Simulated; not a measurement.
Values are calculated unless marked as measured or tabulated.
Q: The mean radii <r> (bohr) of the occupied orbitals of an atom or ion are listed with their occupations. Code: a radial shooting solver on a logarithmic mesh with Libxc functionals. Model: Dirac Kohn-Sham, BLYP, spin-unpolarised, spherical densities, finite nucleus; Fermi nuclear charge, rms radius of each element as measured or else 0.836 A^(1/3) + 0.57 fm.

orbital      occ.      <r>
1s1/2           2  0.01388
2s1/2           2  0.05750
2p1/2           2  0.04660
2p3/2           4  0.05669
3s1/2           2   0.1496
3p1/2           2   0.1406
3p3/2           4   0.1588
3d3/2           4   0.1370
3d5/2           6   0.1424
4s1/2           2   0.3258
4p1/2           2   0.3242
4p3/2           4   0.3605
4d3/2           4   0.3579
4d5/2           6   0.3689
4f5/2           6   0.3597
4f7/2           8   0.3652
5s1/2           2   0.6829
5p1/2           2   0.7115
5p3/2           4   0.7909
5d3/2           4   0.8915
5d5/2           6   0.9201
6s1/2           2    1.513
6p1/2           2    1.697
6p3/2           4    1.938
7s1/2           2    4.150
6d3/2         0.4    3.234
5f5/2    0.857143    1.595
6d5/2         0.6    3.459
5f7/2     1.14286    1.665

Name the element and its charge. Open shells, if any, are shared by 2j + 1.

A: Z = 91, protactinium, charge 0: Pa in [Rn] 5f2 6d1 7s2. The 1s radius gives Z: for a bare nucleus <r> = (2 gamma + 1)/(2Z) with gamma = sqrt(1 - (Z/c)^2), 0.01371 bohr for Z = 91, and screening makes it slightly larger (0.01388 here). The occupations add up to 91, and the charge is Z minus that.

Time and hardware: the calculation behind this took 0.18 s on one thread (processor not recorded).
